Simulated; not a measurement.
Consider the isomerisation: `CC#C[O][GeH3]` → `[CH3][GeH]1[CH]=[C]1O`.

Gas-phase electronic energies from the program, PBE0-D4/def2-TZVP geometries. CCSD(T)/CBS adds triple-zeta CCSD(T) − MP2 to the extrapolated MP2 energy (def2 sets, frozen cores). Functionals use def2-TZVPP. For Ge outer-core shells are correlated without core-valence functions, which leaves a few kJ/mol of doubt a bond. Scalar relativity is left out up to krypton. One conformer a species, not always the lowest.

| species | ωB97X-V energy (Eh) |
| --- | --- |
| `CC#C[O][GeH3]` | -2269.90830 |
| `[CH3][GeH]1[CH]=[C]1O` | -2269.90101 |

(1) Work out ΔE.

Largest T1 diagnostic among the species: 0.012.

Results:

(1) ΔE = (-2269.90101) − (-2269.90830) = 0.00729 Eh = +19.1 kJ/mol. CCSD(T)/CBS gives +10.2 kJ/mol.

In def2-TZVPP, CCSD(T) changes the Hartree–Fock value by −51.7 kJ/mol (the triples alone add −7.3 kJ/mol) and MP2 changes it by −53.4 kJ/mol. The D4 term adds −3.2 kJ/mol with B3LYP and −1.6 kJ/mol with PBE0; it sums over pairs of atoms, weighted by their polarisabilities, and B3LYP, whose exchange is more repulsive, gets the larger term.

B3LYP here is the variant with VWN-RPA as its local correlation; programs differ in this.

Wall times of runs on species here (11 atoms): PBE0-D4/def2-TZVPP single point (2 runs), 3.3 s each; wB97X-V/def2-TZVPP single point (2 runs), 8.5 s each; PBE0-D4/def2-TZVP relaxation (2 runs), 26 to 30 s each; CCSD(T)/def2-TZVPP single point (2 runs), 4 to 4.4 min each. They ran on 4 threads of Arm Neoverse V1. The hosts were shared with other jobs. The program was a development build.
